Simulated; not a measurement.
A set of 12 reactions (ligand exchange), with CCSD(T)/CBS values in kJ/mol:

```csv
reaction,ΔE
`[CH3][Al]([F])[SH]` + HI → `[CH3][Al]([F])[I]` + H₂S,-41.4
`CN([SiH3])[SiH3]` + `[OH][GeH]([F])[SH]` → `[OH][GeH]([F])[S][SiH3]` + `CN[SiH3]`,-8.0
`[SH][AlH][SH]` + `[SiH3]S` → `[SiH3][S][AlH][SH]` + H₂S,-8.0
`[SiH3][SiH2]CS` + `[NH2][AlH][OH]` → `[NH2][AlH][O][SiH2][SiH3]` + CH₃SH,-109.3
`CB[SiH2][SiH2]Cl` + H–F → `F[SiH2][SiH2]Cl` + `BC`,-120.7
`ClBC1CO1` + `BC(O)O` → `BC(O)OBCl` + `C1CO1`,-113.9
`[F][Al]([SH])[O][SiH3]` + `BN` → `B[NH][Al]([F])[SH]` + `O[SiH3]`,88.8
`CC[SiH2][SnH3]` + HI → `CC[SiH2]I` + `[SnH4]`,-62.5
`C[O][GeH]([Cl])[O][SiH3]` + `C[CH2][AlH][OH]` → `C[CH2][AlH][O][SiH3]` + `C[O][GeH]([OH])[Cl]`,-7.8
`[F][Al]([SH])[O][SiH3]` + `C[N](C)[Y]([OH])[OH]` → `C[N](C)[Y]([OH])[O][SiH3]` + `[OH][Al]([F])[SH]`,-5.0
`CO[SiH2]OC` + `C[SeH]` → `CO[SiH2][Se]C` + CH₃OH,40.9
`[CH3][W]([NH2])(=[S])=[S]` + H–F → `[CH3][W]([F])(=[S])=[S]` + NH₃,-27.6
```

Calculated with an electronic-structure code (gas phase, PBE0-D4/def2-TZVP geometries, no zero-point term in ΔE). CCSD(T)/CBS adds triple-zeta CCSD(T) − MP2 to the extrapolated MP2 energy (def2 sets, frozen cores). This one scheme is used for every species. DFT in def2-TZVPP. B3LYP here is the variant with VWN-RPA as its local correlation; programs differ in this. Elements past krypton have def2 core potentials. For Ge, I, Se, Sn, W, Y outer-core shells are correlated without core-valence functions, which leaves a few kJ/mol of doubt a bond. Scalar relativity is left out up to krypton. Each species was taken in one conformer, which may not be the lowest. Close contacts that the SMILES don't draw, and that count in the energies: O···B 1.66 Å in `BC(O)O`; O···B 1.70 Å in `BC(O)OBCl`; H···Al 2.02 Å in `B[NH][Al]([F])[SH]`.

(1) Give the mean, mean absolute and largest difference (level minus CCSD(T)/CBS, kJ/mol) for: PBE0-D4, B3LYP-D4, ωB97X-V, ωB97M-V, B2PLYP, PBE0, HF/def2-TZVPP, MP2/def2-TZVPP, SCS-MP2/def2-TZVPP, CCSD/def2-TZVPP, HF/def2-QZVPP, MP2/def2-QZVPP, SCS-MP2/def2-QZVPP, MP2/CBS(def2). (Best estimate.)

The largest T1 diagnostic in the set is 0.022, for `[CH3][W]([F])(=[S])=[S]` (customary mark 0.02).

CCSD(T)/CBS is a level of theory with its own doubt, and the functionals carry their triple-zeta basis error, so these figures describe this set and don't rank the functionals.

Answers

(1) The calculation gave: 
```
             level  mean  mean absolute  largest
           PBE0-D4   0.1            4.8     14.6
          B3LYP-D4  -0.1            4.3    -12.8
           ωB97X-V  -1.2            3.8    -15.1
           ωB97M-V  -1.1            3.1    -12.3
            B2PLYP  -1.2            6.1    -14.2
              PBE0  -0.6            4.7    -11.5
     HF/def2-TZVPP  -5.6           16.8    -42.9
    MP2/def2-TZVPP   0.0            2.2     -6.5
SCS-MP2/def2-TZVPP  -0.8            4.5    -13.5
   CCSD/def2-TZVPP   0.6            3.8      9.0
     HF/def2-QZVPP  -5.9           17.7    -45.8
    MP2/def2-QZVPP  -0.7            2.3     -7.2
SCS-MP2/def2-QZVPP  -1.5            4.3    -14.7
     MP2/CBS(def2)  -1.1            3.0     -7.6
```

Wall-clock times of runs on species here (2 to 17 atoms): PBE0-D4/def2-TZVPP single point (44 runs), 0.15 to 6 s each on 2 to 4 threads, plus one NVIDIA H100 GPU for 5 of the runs; B97M-V/def2-TZVPP single point (35 runs), 0.45 to 16 s each on 2 to 4 threads, plus one NVIDIA H100 GPU for 2 of the runs; wB97M-V/def2-TZVPP single point (44 runs), 0.55 to 22 s each on 2 to 4 threads, plus one NVIDIA H100 GPU for 5 of the runs; CCSD(T)/def2-QZVPP single point (12 runs), 0.75 to 87 s each on 2 to 4 threads, plus one NVIDIA H100 GPU for 5 of the runs; PBE0-D4/def2-TZVP relaxation (44 runs), 0.6 to 80 s each on 2 to 4 threads, plus one NVIDIA H100 GPU for 5 of the runs; PBE0-D4/def2-TZVP vibrational analysis (34 runs), 1.2 s to 3.4 min each on 2 to 4 threads, plus one NVIDIA H100 GPU for one of the runs. They ran on various AMD EPYC, Arm Neoverse and Intel Xeon processors (where recorded). Some hosts and some GPUs were shared with other jobs. The program was a development build.
